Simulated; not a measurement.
FGaH2Zn can be A, `[F][GaH][ZnH]`, or B, `[F][Zn][GaH2]`.

Isolated molecules relaxed with PBE0-D4/def2-TZVP; ΔE leaves out vibrations. CCSD(T)/CBS adds triple-zeta CCSD(T) − MP2 to the extrapolated MP2 energy (def2 sets, frozen cores). Functionals use def2-TZVPP. B3LYP here is the variant with VWN-RPA as its local correlation; programs differ in this. For Ga outer-core shells are correlated without core-valence functions, which leaves a few kJ/mol of doubt a bond. Scalar relativity is left out up to krypton.

Which is lower in electronic energy at CCSD(T)/CBS, and by how much? (Estimate.)

The program gave: A, by 0.6 kJ/mol. So small a gap doesn't settle the order.

Give E(B) − E(A) in kJ/mol with B3LYP, PBE0-D4, LDA (SPW92), CCSD/def2-TZVPP, CCSD(T)/def2-SVP, CCSD(T)/def2-TZVPP, HF/def2-TZVPP. (Best estimate.)

Computed: B3LYP 9.3, PBE0-D4 9.0, LDA (SPW92) 8.5, CCSD/def2-TZVPP 10.3, CCSD(T)/def2-SVP 16.9, CCSD(T)/def2-TZVPP 11.4, HF/def2-TZVPP 11.4. None reverses the order clearly.

Does the order hold for the free energy at 298.15 K (harmonic terms from PBE0-D4)? (An estimate is asked.)

The program gave: Yes: G(B) − G(A) = +3.5 kJ/mol.

Largest T1 diagnostic: 0.016.

At CCSD(T), def2-SVP lies +16.3 kJ/mol from the extrapolated value and def2-TZVPP +10.7 kJ/mol. Leaving LDA and LC-ωPBE aside and taking each functional with its dispersion term where it has one, the values, not all of them listed here, spread over 3.0 kJ/mol, from r2SCAN-D4 to B97M-V.

Wall times of runs on species here (5 atoms): LC-wPBE/def2-TZVPP single point (2 runs), 2 to 2.1 s each; r2SCAN-D4/def2-TZVPP single point (2 runs), 4.5 s each; B97M-V/def2-TZVPP single point (2 runs), 8 s each; PBE0-D4/def2-TZVP vibrational analysis (2 runs), 61 to 67 s each. They ran on 2 threads of Arm Neoverse V2. The hosts were shared, so the times are rough. The program was a development build.
